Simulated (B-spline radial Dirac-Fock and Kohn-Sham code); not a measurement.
## Conversion-electron coefficients: Fl, 149 keV

Z = 114 (flerovium), transition energy 149 keV. Level of theory: a Dirac-Hartree-Slater potential of the neutral atom with a Latter tail (no hole, which puts coefficients of high multipoles low close above an edge), finite nucleus with surface currents; a radial atomic solver. The K shell is not open to conversion at this energy. Subshells that would emit electrons below 1 keV are left out.

| subshell | electron energy (keV) | E2 | E4 | M2 | M4 | M5 |
| --- | --- | --- | --- | --- | --- | --- |
| L1 | 107.55 | 0.853 | 60.0 | 61.6 | 1270 | 5740 |
| L2 | 108.45 | 8.00 | 941 | 8.79 | 239 | 1240 |
| L3 | 120.57 | 2.80 | 222 | 12.1 | 5000 | 47400 |
| M1 | 137.81 | 0.296 | 32.1 | 18.1 | 624 | 3760 |
| M2 | 138.28 | 2.36 | 399 | 2.98 | 122 | 789 |
| M3 | 141.23 | 0.897 | 80.6 | 3.97 | 2130 | 24000 |
| M4 | 142.01 | 0.0182 | 45.8 | 0.0957 | 51.6 | 727 |
| M5 | 142.50 | 0.00439 | 32.8 | 0.00197 | 154 | 4090 |
| total |  | 16.7 | 2090 | 118 | 11000 | 104000 |

**Question.** For a pure E4 transition, what fraction of decays emits a photon?

**Answer.** 1/(1 + α) = 0.000479 with the total α = 2090; the total includes the outer subshells that are not listed.

Values without a named source are computed, but for edge energies of neutral atoms, which are taken from tables.
